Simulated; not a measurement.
The aim was a calculation of NP, triplet (typed; the unrestricted solution is spin-contaminated), geometry from GFN2-xTB (a higher spin typed on purpose: for a closed-shell molecule this is an excited state) with HF/def2-TZVP.

The program was given this input:
Input:
```yaml
crystal:
  periodic: [false, false, false]
  atoms:
    - {symbol: N, position_ang: [-0.00000000, -0.00000000, -1.04207804]}
    - {symbol: P, position_ang: [0.00000000, 0.00000000, 0.48630309]}
basis:
  gaussian:
    orbitals: def2-TZVP
hamiltonian:
  xc: hf
magnetization: {spin_polarized: true, initial_magnetization: 4}
```

The log (banner, timings and long lists left out):

```
Functional definition: HF
522 factors; their error is unknown
mean field evaluation 1: about -10747.5251 eV, gradient 1.0e1 eV
mean field evaluation 2: about -10748.1704 eV, gradient 4.1e0 eV
mean field evaluation 4: about -10748.3487 eV, gradient 8.8e-1 eV
mean field evaluation 8: about -10748.4153 eV, gradient 2.8e-1 eV
mean field evaluation 16: about -10747.5970 eV, gradient 1.0e1 eV
mean field evaluation 32: about -10748.7117 eV, gradient 6.0e0 eV
mean field evaluation 64: about -10748.3710 eV, gradient 6.8e-1 eV
mean field -10749.31378951 eV, -395.0299956180 hartree, gradient 2.0e-5 eV, S^2 6.055425; 2 other end points of the search recorded, 0 dependent functions left out
reference -10749.31378951 eV, -395.0299956180 hartree; 13, 9 occupied and 55, 59 virtual orbitals, 522 factors
Total energy: -10749.31378951 eV, -395.0299956180 hartree
```

Q: Find the mistake and give the fix.

A: 4 unpaired electrons were typed, another state of the same parity. The run ends without an error, but with the wrong result: -395.03000 Eh against -395.10284 Eh for the correct input (45.71 kcal/mol). Signs: <S^2> 6.06 in place of 2.31. Mend: 2.
```diff
   xc: hf
-magnetization: {spin_polarized: true, initial_magnetization: 4}
+magnetization: {spin_polarized: true, initial_magnetization: 2}
```
